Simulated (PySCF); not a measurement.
# Dipole moment and polarisability of `CO[C@@H]1OC1(F)F`

Species: C₃H₄F₂O₂.
Cartesian coordinates in Å at the GFN2-xTB level; atoms count from 1:
```
atom  x, y, z in Å
C1     1.802    0.013    0.080
O2     0.536   -0.123    0.719
C3    -0.485   -0.360   -0.133
O4    -1.033    0.757   -0.860
C5    -1.790    0.241    0.124
F6    -2.037    0.981    1.200
F7    -2.920   -0.386   -0.222
H8     1.796    0.864   -0.604
H9     2.517    0.181    0.880
H10    2.056   -0.899   -0.469
H11   -0.436   -1.266   -0.740
```

Level: B3LYP/def2-SVPD (PySCF), static field, nuclei fixed, core orbitals frozen in the response. The polarisability tensor in these axes (au):

```
x   56.82 -1.81  0.35
y   -1.81 41.12  1.50
z    0.35  1.50 40.96
```

**Question.** Give the principal values, the mean and the anisotropy Δα = √{½[(α1 − α2)² + (α2 − α3)² + (α1 − α3)²]}.

**Answer.** Principal values 39.40, 42.46 and 57.03 au; mean 46.30 au = 6.86 Å³ = 7.63 × 10⁻⁴⁰ C²·m²/J; Δα = 16.31 au (35 % of the mean).

**Question.** What is the dipole moment, and where does it point?

**Answer.** (2.82, -1.40, -0.83) D, 3.25 D in size, pointing from the negative to the positive side. Measured along this direction, the outermost atoms are F6 at the negative end and H10 at the positive end.

**Question.** Refractivity n − 1 of an ideal gas of it at 350 K and 1 atm, from the electronic α?

**Answer.** N = p/kT = 2.0968 × 10¹⁹ cm⁻³, so n − 1 = 2π × N × 6.86 × 10⁻²⁴ cm³ = 904 × 10⁻⁶ at long wavelengths.

**Question.** Molar refractivity from α?

**Answer.** Lorentz–Lorenz: R = (4π/3)N_A α = 2.5225 cm³/(mol·Å³) × 6.86 Å³ = 17.3 cm³/mol, in the limit of long wavelengths.

**Question.** Orientational against electronic polarisability at 500 K (dilute gas, rigid molecules)?

**Answer.** In Gaussian units μ²/3kT = 51.16 Å³ against 6.86 Å³, a ratio of 7.46; the Debye molar polarisation (4π/3)N_A(α + μ²/3kT) is 146.4 cm³/mol, leaving out the vibrational part.

**Question.** Find the Langevin capture rate constant for H3O+ (19.018 u) meeting this molecule (110.018 u), k = 2.342 × 10⁻⁹ cm³/s × √(α in Å³ / reduced mass in u).

**Answer.** The reduced mass is 16.22 u, so k = 1.52 × 10⁻⁹ cm³/s. The formula leaves out the permanent dipole, which adds to the capture rate.

**Question.** Give the eigenvalues of the traceless quadrupole moment Θ = ½Σq(3rr − r²1), origin at the centre of nuclear charge.

**Answer.** -5.17, -0.34, 5.51 D·Å. The values depend on the origin, since the dipole doesn't vanish. The electronic extent ⟨r²⟩ about the same centre is 747 bohr², a root-mean-square distance of 1.93 Å for the 56 electrons.

The structure is a single GFN2-xTB conformer in the gas phase; no vibrational or solvent corrections.

The TDDFT B3LYP/def2-SVPD run behind this (11 atoms in its input) took 26 s on one thread (processor not recorded).
